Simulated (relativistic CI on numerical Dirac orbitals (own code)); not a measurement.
**Electric-dipole transitions in Mt³⁷⁺**

These numbers are calculated, not measured: Dirac-Coulomb-Breit CI, orbitals from a KLI potential per configuration, model QED (radiative potential, 1s self-energy scaled to tabulated hydrogen-like ionisation energies), unscaled Slater integrals (own radial code, finite nucleus).

CI space (outside the closed core [Kr] 4d10 4f14): 5s²5p⁶5d⁴, 5s²5p⁶5d³5f, 5s²5p⁵5d⁵, 5s²5p⁶5d³5g, 5s²5p⁶5d³6s, 5s5p⁶5d⁵, 5s²5p⁶5d²5f6s, 5s²5p⁶5d³6p, 5s5p⁶5d⁴5f, 5s²5p⁶5d²6s6p, 5s²5p⁶5d³6d, 5s²5p⁶5d²6s², 5s²5p⁶5d5f6s², 5s²5p⁶5d5g6s², 5s²5p⁶5d6s²6p, 5p⁶5d⁶, 5p⁵5d⁷. Double excitations out of closed p, d and f shells are left out; levels of such configurations are missing from the list, as are those of other unlisted configurations, and high levels can miss mixing partners.

```csv
λ vac (nm),Lower,Upper,A (s⁻¹),gf,Branching (%)
4.8291,5s²5p⁶5d⁴ ⁵D1 [2],5s²5p⁶5d³5f ³P°1 [199],2.17e+12,2.28e+00,50.3
4.8461,5s²5p⁶5d⁴ ⁵D1 [2],5s²5p⁶5d³5f ³P°2 [198],8.70e+11,1.53e+00,30.1
4.8697,5s²5p⁶5d⁴ ³P0 [1],5s²5p⁶5d³5f ³D°1 [91],6.97e+12,7.44e+00,99.9
4.8820,5s²5p⁶5d⁴ ⁵D1 [2],5s²5p⁶5d³5f ⁵D°0 [192],6.71e+12,2.40e+00,99.8
4.9075,5s²5p⁶5d⁴ ³F4 [3],5s²5p⁶5d³5f ³H°5 [200],4.96e+11,1.97e+00,49.6
4.9122,5s²5p⁶5d⁴ ⁵D1 [2],5s²5p⁶5d³5f ³D°2 [186],1.59e+12,2.87e+00,46.1
4.9254,5s²5p⁶5d⁴ ⁵D1 [2],5s²5p⁶5d³5f ⁵P°1 [184],3.49e+12,3.81e+00,84.9
4.9366,5s²5p⁶5d⁴ ³F4 [3],5s²5p⁶5d³5f ³F°4 [195],4.90e+12,1.61e+01,86.0
4.9741,5s²5p⁶5d⁴ ³F3 [5],5s²5p⁶5d³5f ³F°4 [195],7.30e+11,2.44e+00,12.8
5.0361,5s²5p⁶5d⁴ ³F3 [5],5s²5p⁶5d³5f ³D°2 [186],1.12e+12,2.14e+00,32.6
5.0414,5s²5p⁶5d⁴ ⁵D2 [4],5s²5p⁶5d³5f ³G°3 [183],8.26e+11,2.20e+00,37.8
5.2606,5s²5p⁶5d⁴ ⁵D1 [2],5s²5p⁶5d³5f ¹D°2 [136],7.66e+11,1.59e+00,46.6
5.3737,5s²5p⁶5d⁴ ³F4 [3],5s²5p⁶5d³5f ³G°3 [133],5.22e+11,1.58e+00,65.8
5.7388,5s²5p⁶5d⁴ ³G4 [14],5s²5p⁶5d³5f ³G°3 [196],9.88e+11,3.42e+00,39.3
5.7518,5s²5p⁶5d⁴ ³H5 [10],5s²5p⁶5d³5f ³G°5 [185],7.56e+11,4.12e+00,34.8
5.7858,5s²5p⁶5d⁴ ¹I6 [11],5s²5p⁶5d³5f ³G°5 [185],8.95e+11,4.94e+00,41.2
5.9158,5s²5p⁶5d⁴ ¹I6 [11],5s²5p⁶5d³5f ³K°7 [173],4.69e+11,3.69e+00,99.9
6.0184,5s²5p⁶5d⁴ ³F4 [3],5s²5p⁶5d³5f ³H°5 [76],3.34e+11,1.99e+00,99.5
6.0717,5s²5p⁶5d⁴ ³F4 [3],5s²5p⁵5d⁵ ¹F°3 [73],5.02e+11,1.94e+00,80.3
6.1507,5s²5p⁶5d⁴ ³F4 [3],5s²5p⁵5d⁵ ³H°4 [69],3.81e+11,1.94e+00,82.3
```

Terms are leading LS components. Brackets give the number of a level in order of energy, since labels repeat. The list gives strong lines, with weight on those to low levels, without lines whose two gauges differ by over a factor of 2.5, among the lowest 200 of 2221 levels, so that lines to higher ones, which can be the strongest, are missing. Levels whose partners in the same complex of configurations lie outside the list can be far off, and so can their lines. Rates are taken at the computed energies, electric ones in the length gauge.

At this charge energies of transitions that change n are usually good to better than 1 %, and those within a shell (Δn = 0) to a few per cent. Terms inside the open d or f shell come out 10 to 20 % too wide with unscaled integrals.

LS names give the leading component of a level, which can be under half, so a name can repeat, a term be missing and a line seem to break the LS rules.

Run time: the run behind this took 2.4 s of wall time on one thread of Intel Xeon Platinum 8488C (Sapphire Rapids). The host was shared with other jobs.
